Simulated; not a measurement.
The numbers below are computed, except where a source is named.
Am I, configuration [Rn] 5f7 7s1.5 7p0.5 (fractional occupations, a model configuration).

Level of theory: scalar-relativistic Kohn-Sham, BLYP, spin-polarised, spherical densities, finite nucleus; open shells are filled with parallel spins first (spin-orbit coupling, left out, can overturn this in heavy ions); Fermi nuclear charge, rms radius 5.9048 fm (a radial shooting solver on a logarithmic mesh with Libxc functionals).

Energy parts (hartree):
total: -30367.5665
kinetic: 36159.1506
electron-nucleus: -77281.6050
Hartree: 11256.5811
exchange-correlation: -501.6932

Orbitals (lengths in bohr, moments of r in powers of bohr; <r^-3> diverges for s and p1/2):
| orbital | occ. | eigenvalue (hartree) | <r^-3> | <r> |
|---|---|---|---|---|
| 1s up | 1 | -4608.718 | - | 0.01301 |
| 1s down | 1 | -4608.718 | - | 0.01301 |
| 2s up | 1 | -872.5059 | - | 0.05460 |
| 2s down | 1 | -872.5051 | - | 0.05460 |
| 2p up | 3 | -717.0381 | 54520 | 0.05131 |
| 2p down | 3 | -717.0374 | 54520 | 0.05131 |
| 3s up | 1 | -222.5534 | - | 0.1409 |
| 3s down | 1 | -222.5270 | - | 0.1409 |
| 3p up | 3 | -179.7093 | 13390 | 0.1459 |
| 3p down | 3 | -179.6816 | 13390 | 0.1459 |
| 3d up | 5 | -144.2216 | 1444 | 0.1329 |
| 3d down | 5 | -144.2000 | 1445 | 0.1329 |
| 4s up | 1 | -57.72083 | - | 0.3041 |
| 4s down | 1 | -57.70346 | - | 0.3041 |
| 4p up | 3 | -43.73502 | 3582 | 0.3288 |
| 4p down | 3 | -43.72052 | 3580 | 0.3289 |
| 4d up | 5 | -30.25247 | 354.4 | 0.3406 |
| 4d down | 5 | -30.23647 | 354.3 | 0.3406 |
| 4f up | 7 | -16.19687 | 80.32 | 0.3339 |
| 4f down | 7 | -16.17145 | 80.31 | 0.3338 |
| 5s up | 1 | -12.98273 | - | 0.6270 |
| 5s down | 1 | -12.89801 | - | 0.6254 |
| 5p up | 3 | -8.59692 | 875.6 | 0.7076 |
| 5p down | 3 | -8.48633 | 884.6 | 0.7053 |
| 5d up | 5 | -4.13928 | 71.30 | 0.8258 |
| 5d down | 5 | -4.00517 | 72.19 | 0.8231 |
| 5f up | 7 | -0.15314 | 7.252 | 1.338 |
| 5f down | 0 | -0.02524 | 6.699 | 1.486 |
| 6s up | 1 | -1.92531 | - | 1.382 |
| 6s down | 1 | -1.79540 | - | 1.397 |
| 6p up | 3 | -0.89243 | 135.2 | 1.734 |
| 6p down | 3 | -0.79595 | 126.4 | 1.774 |
| 7s up | 1 | -0.16610 | - | 3.952 |
| 7s down | 0.5 | -0.14120 | - | 4.121 |
| 7p up | 0.5 | -0.04843 | 7.292 | 6.149 |

The highest occupied level is 7p up at -1.318 eV. The spin density at the nucleus is 79.25 e/bohr^3 (1s 0.26, 2s -2.37, 3s -18.73, 4s 18.13, 5s -75.00, 6s 57.14, 7s 99.83). Spin moment in Bohr magnetons: 8. Summed over all electrons, <r^2> = 106.8 bohr^2, which gives a Langevin (diamagnetic) susceptibility term of -84.6 x 10^-6 cm^3/mol. The density falls to 0.001 e/bohr^3 at r = 5.20 bohr.

Cost: the run behind this needed 0.4 s on one thread (processor not recorded).
